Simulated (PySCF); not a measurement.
**UHF on Po⁺ (polonium, charge +1)**

Configuration: [Xe] 4f14 5d10 6s2 6p2 7s1, high-spin 4P determinant (an excited configuration). Calculation: PySCF 2.14, in aug-cc-pwCVDZ-PP with ECP60MDF; a scalar-relativistic core potential.

```
Total energy                                                  : -236.116789 hartree
One-electron energy                                           : -401.5230 hartree
Hartree (Coulomb) energy                                      : 182.2462 hartree
Exchange energy                                               : -16.8400 hartree
⟨S²⟩                                                          : 3.7562
⟨L²⟩                                                          : 2.022
Sum of ⟨r⟩                                                    : 33.44 bohr
Sum of ⟨r²⟩                                                   : 76.21 bohr²
Traceless quadrupole moment −½Σ⟨3z² − r²⟩ along its main axis : 2.26 e·bohr²
```

```
shell  electrons  mean orbital energy (eV)  spread (eV)  rms radius, mean of both spins (bohr)
 5s α          1                   -209.87            0                                  0.875
 5s β          1                   -209.40            0                                  0.875
 5p α          3                   -140.04        0.200                                  0.990
 5p β          3                   -139.69        0.693                                  0.990
 5d α          5                   -55.332        0.466                                   1.25
 5d β          5                   -54.890        0.825                                   1.25
 6s α          1                   -35.045            0                                   2.14
 6s β          1                   -30.272            0                                   2.14
 6p α          2                   -20.465            0                                   2.71
 7s α          1                    -8.315            0                                   5.41
```

Energies and moments cover only the electrons outside the core potential. Spin-orbit coupling is strong in this species (close to jj coupling), so the high-spin LS determinant is a model state, not a physical level. The outer electron is Rydberg-like, and this basis confines it to a smaller radius and binds it less than a complete one would.
